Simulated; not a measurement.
Program: an electronic-structure code.

Input file:

```yaml
crystal:
  lattice:
    - [0.0, 5.43, 5.43]
    - [5.43, 0.0, 5.43]
    - [5.43, 5.43, 0.0]
  atoms:
    - { symbol: Si, position: [-0.0138166, 0.01351617, -0.04668058] }
    - { symbol: Si, position: [0.09045805, 0.18766888, 0.01164383] }
    - { symbol: Si, position: [-0.01644866, 0.06434777, 0.38807672] }
    - { symbol: Si, position: [0.0589085, 0.16758288, 0.57774063] }
    - { symbol: Si, position: [-0.05872464, 0.54129168, -0.0720673] }
    - { symbol: Si, position: [0.09797121, 0.63526451, 0.05913247] }
    - { symbol: Si, position: [0.04750021, 0.50436103, 0.42990154] }
    - { symbol: Si, position: [0.11456875, 0.66706021, 0.55007085] }
    - { symbol: Si, position: [0.45740121, 0.00044313, -0.02005654] }
    - { symbol: Si, position: [0.59543067, 0.09814644, 0.11021996] }
    - { symbol: Si, position: [0.44064762, 0.00861629, 0.51392808] }
    - { symbol: Si, position: [0.59580076, 0.10888227, 0.61300585] }
    - { symbol: Si, position: [0.46336489, 0.49056929, -0.03120375] }
    - { symbol: Si, position: [0.57312992, 0.59830264, 0.12985746] }
    - { symbol: Si, position: [0.46834733, 0.4757829, 0.51316559] }
    - { symbol: Si, position: [0.6468001, 0.62838162, 0.57412803] }
    - { symbol: F, position: [0.77595661, 0.71205645, 0.24346003] }
total_charge: -1
basis:
  ecutwfc: 420.0
kpoints:
  mp_grid: { grid: [2, 2, 2] }
hamiltonian:
  xc: pbe
  pseudopotentials: { kind: paw, paw: { folder: soft_1 } }
scf:
  occupations: { method: fermi_dirac, width: 0.05 }
  lower_state_search: "off"
  max_iter: 90
md:
  timestep: 3.0
  n_steps: 25
  ensemble: nvt_langevin
  temperature: 100000.0
  initial_velocities: maxwell_boltzmann
  seed: 248391
  friction: 0.02
```

Run as:

```bash
$ dft run input.yaml --threads 1 --pin off --max-ram 3072MiB --backend cpu --events-out ev --progress --plain --runs-dir out
```

Question: What happens when this is run, and what is wrong with the input?

Answer: The starting temperature is far beyond what bonds survive. The program accepted the input, but its numbers aren't properties of this system. The run went to its last step.

```
md step     0: t =     0.00 fs  T = 94117.6 K  F+E_penalty+E_count = -10969.10917680 eV  E_kin = 206.815998 eV  (12 SCF iters)
md step     1: t =     3.00 fs  T = 95996.9 K  F+E_penalty+E_count = -10957.93900371 eV  E_kin = 210.945539 eV  (10 SCF iters)
md step     2: t =     6.00 fs  T = 78246.3 K  F+E_penalty+E_count = -10913.84607966 eV  E_kin = 171.939900 eV  (11 SCF iters)
md step     3: t =     9.00 fs  T = 72572.2 K  F+E_penalty+E_count = -10886.00351650 eV  E_kin = 159.471612 eV  (11 SCF iters)
md step     4: t =    12.00 fs  T = 77181.8 K  F+E_penalty+E_count = -10897.94229007 eV  E_kin = 169.600725 eV  (11 SCF iters)
md step     5: t =    15.00 fs  T = 85036.8 K  F+E_penalty+E_count = -10917.35039895 eV  E_kin = 186.861566 eV  (12 SCF iters)
md step     6: t =    18.00 fs  T = 101684.9 K  F+E_penalty+E_count = -10922.32941738 eV  E_kin = 223.444479 eV  (12 SCF iters)
md step     7: t =    21.00 fs  T = 100271.9 K  F+E_penalty+E_count = -10895.30203205 eV  E_kin = 220.339456 eV  (12 SCF iters)
md step     8: t =    24.00 fs  T = 100870.6 K  F+E_penalty+E_count = -10888.74207816 eV  E_kin = 221.655009 eV  (13 SCF iters)
md step     9: t =    27.00 fs  T = 122363.8 K  F+E_penalty+E_count = -10912.79234567 eV  E_kin = 268.884558 eV  (12 SCF iters)
md step    10: t =    30.00 fs  T = 133783.4 K  F+E_penalty+E_count = -10931.31198151 eV  E_kin = 293.978255 eV  (10 SCF iters)
md step    11: t =    33.00 fs  T = 119902.7 K  F+E_penalty+E_count = -10887.03855299 eV  E_kin = 263.476685 eV  (10 SCF iters)
md step    12: t =    36.00 fs  T = 134338.6 K  F+E_penalty+E_count = -10928.76537774 eV  E_kin = 295.198223 eV  (10 SCF iters)
md step    13: t =    39.00 fs  T = 149550.0 K  F+E_penalty+E_count = -10943.27827594 eV  E_kin = 328.624246 eV  (12 SCF iters)
md step    14: t =    42.00 fs  T = 141242.1 K  F+E_penalty+E_count = -10922.23324205 eV  E_kin = 310.368227 eV  (12 SCF iters)
md step    15: t =    45.00 fs  T = 139754.3 K  F+E_penalty+E_count = -10922.52808098 eV  E_kin = 307.098886 eV  (11 SCF iters)
md step    16: t =    48.00 fs  T = 133746.3 K  F+E_penalty+E_count = -10929.17166512 eV  E_kin = 293.896761 eV  (12 SCF iters)
md step    17: t =    51.00 fs  T = 132735.6 K  F+E_penalty+E_count = -10936.31664150 eV  E_kin = 291.675845 eV  (11 SCF iters)
md step    18: t =    54.00 fs  T = 115512.2 K  F+E_penalty+E_count = -10935.47284395 eV  E_kin = 253.828741 eV  (13 SCF iters)
md step    19: t =    57.00 fs  T = 125661.1 K  F+E_penalty+E_count = -10937.97908591 eV  E_kin = 276.130261 eV  (12 SCF iters)
md step    20: t =    60.00 fs  T = 108115.0 K  F+E_penalty+E_count = -10937.31176590 eV  E_kin = 237.574169 eV  (12 SCF iters)
md step    21: t =    63.00 fs  T = 87522.4 K  F+E_penalty+E_count = -10911.78999938 eV  E_kin = 192.323482 eV  (11 SCF iters)
md step    22: t =    66.00 fs  T = 87696.7 K  F+E_penalty+E_count = -10904.00711349 eV  E_kin = 192.706467 eV  (11 SCF iters)
md step    23: t =    69.00 fs  T = 90084.1 K  F+E_penalty+E_count = -10909.22003620 eV  E_kin = 197.952705 eV  (12 SCF iters)
md step    24: t =    72.00 fs  T = 91319.0 K  F+E_penalty+E_count = -10891.90976442 eV  E_kin = 200.666171 eV  (12 SCF iters)
md step    25: t =    75.00 fs  T = 100594.5 K  F+E_penalty+E_count = -10909.20785932 eV  E_kin = 221.048320 eV  (12 SCF iters)
```

Run time: the PBE dynamics run behind this (17 atoms in its input) took 3.7 min on one thread of Arm Neoverse V2, with a peak memory of 0.57 GiB. The host was shared, and the program was a development build.
